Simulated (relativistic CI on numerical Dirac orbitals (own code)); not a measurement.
One change at a time: Bk89+

Base calculation: Dirac-Coulomb-Breit CI, orbitals from a KLI potential per configuration, model QED (radiative potential, 1s self-energy scaled to tabulated hydrogen-like ionisation energies), unscaled Slater integrals.

Configurations in the expansion (outside the closed core 1s2): 2s2 2p4, 2s 2p5, 2p6, 2s2 2p3 3s, 2s2 2p3 3p, 2p5 3s, 2s2 2p3 3d, 2p5 3p, 2p5 3d, 2s 2p4 3s, 2s 2p4 3p, 2s 2p4 3d, 2s2 2p3 4s, 2s2 2p3 4p, 2s2 2p3 4d, 2s2 2p3 4f. Levels of other configurations are missing.

Variants: (1) P86 correlation estimate; (2) Breit term removed; (3) one mean potential for all configurations. Shifts of the energy above 2s2 2p4 3P_2, in eV, for the lowest level and the first level of each name with at least 55 % of one term (blank where a level changes its place among those of its configuration and J or its character, or is not in the variant):

```csv
Level,Base,Δ(1),Δ(2),Δ(3)
2s2 2p4 3P_2,0.0,0.0,0.0,0.0
2s2 2p4 1S_0,93.4,0.0,-21.0,0.0
2s2 2p4 3P_1,5147.2,0.0,+45.8,+0.2
2s2 2p4 1D_2,5163.0,0.0,+64.5,+0.2
2s 2p5 3P°_2,5787.3,0.0,+9.7,+0.5
2s 2p5 1P°_1,5915.6,0.0,+0.7,+0.5
2s2 2p4 3P_0,10374.1,0.0,+92.3,+0.3
2s 2p5 3P°_0,10961.3,0.0,+51.0,+0.5
2s 2p5 3P°_1,11005.2,0.0,+65.2,+0.5
2p6 1S_0,11758.6,-0.1,+4.8,+1.0
2s2 2p3 3p 3P_0,16427.1,+1.2,+18.9,-3.5
2s2 2p3 3d 3P°_0,16536.0,+1.1,+18.0,-4.8
2s2 2p3 3s 3S°_1,19816.1,+1.3,+84.0,-1.6
2s2 2p3 3s 3D°_3,19819.1,+1.3,+109.0,-1.6
2s2 2p3 3s 1D°_2,19833.8,+1.3,+105.4,-1.5
2s2 2p3 3s 3P°_0,19909.0,+1.3,+73.5,-2.3
2s2 2p3 3s 3P°_1,19912.0,+1.3,+77.5,-2.2
2s2 2p3 3p 3D_1,20089.0,+1.2,+66.6,-2.1
2s 2p4 3s 5P_3,20354.0,+1.2,+51.3,-2.5
2s 2p4 3s 3P_2,20402.4,+1.2,+47.5,-2.5
2s 2p4 3s 3S_1,20520.9,+1.2,+24.5,-3.2
2s 2p4 3s 1S_0,20583.0,+1.2,+19.6,-3.1
```

At this charge energies of transitions that change n are usually good to better than 1 %, and those within a shell (Δn = 0) to a few per cent.

Ionisation energy from the two ground configurations alone: base 29323 eV; Breit term removed 29365.1 eV. The NIST ASD value (theoretical) is 29300 eV.

LS names give the leading component of a level, which can be under half, so a name can repeat, a term be missing and a line seem to break the LS rules.

Timing: 4 timed runs behind this took 0.36 to 0.96 s of wall time each, on one thread (processor not recorded).
